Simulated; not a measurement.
Question: Calculated with a radial shooting solver on a logarithmic mesh with Libxc functionals: scalar-relativistic Kohn-Sham, exchange-only LDA, spin-polarised, spherical densities, finite nucleus; open shells are filled with parallel spins first (spin-orbit coupling, left out, can overturn this in heavy ions); Fermi nuclear charge, rms radius of each element as measured or else 0.836 A^(1/3) + 0.57 fm. Response by self-consistent Sternheimer equations with the Hartree and adiabatic exchange-only LDA kernel, the relativistic mass of each level held fixed and spin-orbit coupling left out. For heavy and open-shell atoms this level of theory can miss by tens of per cent. Estimate the static dipole polarisabilities of Cd+ ([Kr] 4d10 5s1) and Rf ([Rn] 5f14 6d2 7s2) and the C6 coefficients of the three pairs.

Answer: alpha = 22.59 and 127.5 bohr^3; C6 = 136.0 (Cd+-Cd+), 421.6 (Cd+-Rf), 1460 (Rf-Rf) hartree bohr^6.

Time and hardware: of two timed runs behind this, the shorter took 2.1 s of wall time and the longer 4.3 s, on one thread (processor not recorded).
